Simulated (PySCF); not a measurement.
# Static response to an electric field

Compound: trans-RuBr2(CO)4, C4Br2O4Ru (singlet state).
Cartesian coordinates in Å at the PBE0-D3(BJ)/def2-SVP level; atoms count from 1:
```
atom  x, y, z in Å
Ru1    0.0075   -0.0074    0.0033
Br2    0.0850   -0.0076    2.5411
Br3   -0.0665   -0.0057   -2.5344
C4     1.9628   -0.0196   -0.0489
O5     3.0931   -0.0262   -0.0777
C6    -1.9479    0.0040    0.0476
O7    -3.0786    0.0104    0.0665
C8     0.0204    1.9480    0.0031
O9     0.0327    3.0787    0.0008
C10   -0.0027   -1.9648    0.0102
O11   -0.0077   -3.0953    0.0193
```

Level: CAM-B3LYP/def2-SVPD (PySCF), static field, nuclei fixed, core orbitals frozen in the response. The polarisability tensor in these axes (au):

```
x   129.77   0.02   1.03
y     0.02 129.72  -0.14
z     1.03  -0.14 155.45
```

Task: Give the principal values, the mean and the anisotropy Δα = √{½[(α1 − α2)² + (α2 − α3)² + (α1 − α3)²]}.

Result: Principal values 129.69, 129.75 and 155.49 au; mean 138.31 au = 20.50 Å³ = 22.80 × 10⁻⁴⁰ C²·m²/J; Δα = 25.77 au (19 % of the mean).

Task: What is the dipole moment?

Result: 0.01 D; point group D4h allows none, and the residue is numerical.

Task: Find the Langevin capture rate constant for H3O+ (19.018 u) meeting this molecule (371.721 u), k = 2.342 × 10⁻⁹ cm³/s × √(α in Å³ / reduced mass in u).

Result: The reduced mass is 18.09 u, so k = 2.49 × 10⁻⁹ cm³/s.

Task: In TDDFT the mean static polarisability is Σ f/ω² over all singlet excitations (ω in hartree). How much of it do the 10 lowest give? Their energies (eV) and oscillator strengths: 3.37, 0.0000; 3.37, 0.0000; 3.80, 0.0000; 3.80, 0.0000; 4.30, 0.0000; 4.31, 0.0000; 4.40, 0.0011; 4.41, 0.0001; 4.72, 0.0032; 4.72, 0.0032.

Result: They add up to 0.26 au, 0.2 % of the 138.31 au; the largest single term is 0.11 au, from the state at 4.72 eV. Terms in order: 0.00, 0.00, 0.00, 0.00, 0.00, 0.00, 0.04, 0.00, 0.11, 0.11 au. Higher excitations give the rest. The strengths listed sum to 0.008.

Task: What depolarisation ratio follows for Rayleigh scattering of linearly polarised light, taking the static tensor?

Result: ρ = 3Δα²/(45ᾱ² + 4Δα²) = 1992.1/(860854 + 2656.2) = 0.00231.

Task: Refractivity n − 1 of an ideal gas of it at 500 K and 1 atm, from the electronic α?

Result: N = p/kT = 1.4678 × 10¹⁹ cm⁻³, so n − 1 = 2π × N × 20.50 × 10⁻²⁴ cm³ = 1890 × 10⁻⁶ at long wavelengths, for an ideal gas.

Isolated species at its PBE0-D3(BJ)/def2-SVP geometry, gas phase. Atoms past krypton carry effective core potentials; spin–orbit coupling is left out. The calculation is non-relativistic apart from the core potentials, for bromine too.

The run behind these numbers computed excited states and ΔSCF ions as well. The run took 5.3 min of wall time (grids of density and orbitals included) on Intel Xeon 6975P-C, one thread, shared host with 192 logical CPUs at a one-minute load of 88, and the process peaked at 1.9 GiB of memory.
